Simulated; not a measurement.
`[AlH2][SiH2]P` + `C1N[SiH2]1` → `P[SiH]1CN1` + `[AlH2][SiH3]`  (formal exchange of groups at a P–Si bond)

Program: an electronic-structure code. Geometries: PBE0-D4/def2-TZVP. ΔE: electronic, gas phase. CBS: MP2 limit from def2 TZ/QZ plus the TZ coupled-cluster correction, frozen cores. This one scheme is used for every species. One conformer a species, not always the lowest.

| species | CCSD(T)/CBS(def2) energy (Eh) |
| --- | --- |
| `[AlH2][SiH2]P` | -875.61110 |
| `C1N[SiH2]1` | -384.79623 |
| `P[SiH]1CN1` | -726.34548 |
| `[AlH2][SiH3]` | -534.06280 |

Task: Work out ΔE.

Result: ΔE = (-726.34548) + (-534.06280) − (-875.61110) − (-384.79623) = -0.00095 Eh = -0.6 kcal/mol.

Largest T1 diagnostic among the species: 0.014.

Leaving LDA and LC-ωPBE aside and taking each functional with its dispersion term where it has one, the values, not all of them listed here, spread over 0.6 kcal/mol, from B97M-V to BHLYP-D4.

Wall times of runs on species here: PBE0-D4/def2-TZVP vibrational analysis (4 runs), 44 s to 3.3 min each. They ran on 2 threads of Arm Neoverse V1 or Intel Xeon Platinum 8581C (where recorded). Some shared hosts; development build.
